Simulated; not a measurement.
An input meant for C₃₇H₂₀N₄ORu⁻, that is RuCO tetrabenzoporphyrin with one electron more (charge -1, doublet).

```yaml
crystal:
  periodic: [false, false, false]
  atoms:
    - {symbol: C, position_ang: [0.695904, 6.685326, -0.120453]}
    - {symbol: C, position_ang: [-0.719122, 6.682977, -0.120613]}
    - {symbol: C, position_ang: [-1.437844, 5.481930, -0.097852]}
    - {symbol: C, position_ang: [-0.716530, 4.275281, -0.071493]}
    - {symbol: C, position_ang: [0.701309, 4.277632, -0.071443]}
    - {symbol: C, position_ang: [1.418611, 5.486674, -0.097605]}
    - {symbol: C, position_ang: [1.113050, 2.882461, -0.044006]}
    - {symbol: C, position_ang: [2.434996, 2.443465, -0.040099]}
    - {symbol: C, position_ang: [2.878358, 1.122979, -0.044692]}
    - {symbol: N, position_ang: [2.066962, 0.003285, -0.035639]}
    - {symbol: C, position_ang: [2.882055, -1.113709, -0.045596]}
    - {symbol: C, position_ang: [2.443039, -2.435649, -0.041612]}
    - {symbol: C, position_ang: [1.122558, -2.879032, -0.045292]}
    - {symbol: N, position_ang: [0.002860, -2.067664, -0.035761]}
    - {symbol: C, position_ang: [-1.114138, -2.882760, -0.044777]}
    - {symbol: C, position_ang: [-2.436074, -2.443719, -0.040108]}
    - {symbol: C, position_ang: [-2.879480, -1.123240, -0.043639]}
    - {symbol: N, position_ang: [-2.068086, -0.003555, -0.034653]}
    - {symbol: C, position_ang: [-2.883165, 1.113455, -0.043152]}
    - {symbol: C, position_ang: [-2.444122, 2.435385, -0.039265]}
    - {symbol: C, position_ang: [-1.123638, 2.878753, -0.043857]}
    - {symbol: N, position_ang: [-0.003946, 2.067360, -0.034731]}
    - {symbol: C, position_ang: [-4.278362, 0.701741, -0.069537]}
    - {symbol: C, position_ang: [-5.487416, 1.419076, -0.094108]}
    - {symbol: C, position_ang: [-6.686114, 0.696404, -0.115564]}
    - {symbol: C, position_ang: [-6.683791, -0.718622, -0.115938]}
    - {symbol: C, position_ang: [-5.482732, -1.437379, -0.094848]}
    - {symbol: C, position_ang: [-4.276032, -0.716105, -0.069882]}
    - {symbol: C, position_ang: [-0.702392, -4.277936, -0.072263]}
    - {symbol: C, position_ang: [-1.419659, -5.487010, -0.097932]}
    - {symbol: C, position_ang: [-0.696916, -6.685655, -0.120185]}
    - {symbol: C, position_ang: [0.718111, -6.683277, -0.120304]}
    - {symbol: C, position_ang: [1.436799, -5.482200, -0.098234]}
    - {symbol: C, position_ang: [0.715453, -4.275562, -0.072477]}
    - {symbol: C, position_ang: [4.277219, -0.701968, -0.073456]}
    - {symbol: C, position_ang: [5.486243, -1.419268, -0.100486]}
    - {symbol: C, position_ang: [6.684894, -0.696555, -0.123265]}
    - {symbol: C, position_ang: [6.682556, 0.718473, -0.122500]}
    - {symbol: C, position_ang: [5.481522, 1.437192, -0.098997]}
    - {symbol: C, position_ang: [4.274873, 0.715871, -0.072773]}
    - {symbol: H, position_ang: [1.233784, 7.645248, -0.138544]}
    - {symbol: H, position_ang: [-1.260180, 7.641107, -0.138876]}
    - {symbol: H, position_ang: [-2.538491, 5.490252, -0.099274]}
    - {symbol: H, position_ang: [2.519227, 5.498663, -0.098767]}
    - {symbol: H, position_ang: [3.210798, 3.221831, -0.047602]}
    - {symbol: H, position_ang: [3.221386, -3.211458, -0.049580]}
    - {symbol: H, position_ang: [-3.211868, -3.222076, -0.047455]}
    - {symbol: H, position_ang: [-3.222488, 3.211177, -0.046486]}
    - {symbol: H, position_ang: [-5.499369, 2.519690, -0.095002]}
    - {symbol: H, position_ang: [-7.646046, 1.234315, -0.132282]}
    - {symbol: H, position_ang: [-7.641957, -1.259659, -0.132957]}
    - {symbol: H, position_ang: [-5.491085, -2.538026, -0.096379]}
    - {symbol: H, position_ang: [-2.520273, -5.499030, -0.099131]}
    - {symbol: H, position_ang: [-1.234770, -7.645600, -0.137787]}
    - {symbol: H, position_ang: [1.259202, -7.641402, -0.137952]}
    - {symbol: H, position_ang: [2.537448, -5.490479, -0.099593]}
    - {symbol: H, position_ang: [5.498209, -2.519882, -0.102408]}
    - {symbol: H, position_ang: [7.644806, -1.234427, -0.142028]}
    - {symbol: H, position_ang: [7.640685, 1.259539, -0.140638]}
    - {symbol: H, position_ang: [5.489858, 2.537843, -0.099697]}
    - {symbol: Ru, position_ang: [-0.000540, -0.000208, 0.122485]}
    - {symbol: C, position_ang: [-0.000675, -0.001120, 1.897202]}
    - {symbol: O, position_ang: [-0.001073, -0.001954, 3.068640]}
basis:
  gaussian: {orbitals: def2-SVP, fitting: {mean_field: def2-universal-jkfit}, final_grid: {core_spheres: 5, valence_spheres: 4, degree: 11}}
total_charge: -1
magnetization: {spin_polarized: true, initial_magnetization: 1}
hamiltonian: {xc: {name: r2SCAN}}
correlation: {method: rpa}
charge: 1
```

```sh
$ dft run in.yaml --threads 5 --pin off --events-out ev --progress --plain --max-ram 66560MiB --backend cuda --devices 0, --max-vram 37GiB
```

It prints (some lines left out):

```
Error: YAML parse error: error: line 73 column 1: unknown field `charge`, expected one of crystal, accuracy, basis, kpoints, hamiltonian, magnetization, projection, total_charge, correlation, batch, efield, external_charges, scf, relax, neb, saddle, md, ramp, phonons, dielectric, real_time, elastic, magnetic_configurations, gw, evaluate, workflow, output, checkpoint, execution
71 | hamiltonian: {xc: {name: r2SCAN}}
72 | correlation: {method: rpa}
73 | charge: 1
```

In this input the input holds a key that doesn't belong there (the charge goes under total_charge). The input was rejected before any iteration.

Time and hardware: the calculation behind this (63 atoms in its input) lasted 0.06 s of wall time on one NVIDIA H100 GPU, with 5 threads of AMD EPYC 7R13. The host and GPU were shared, so the time is rough. The program was a development build.
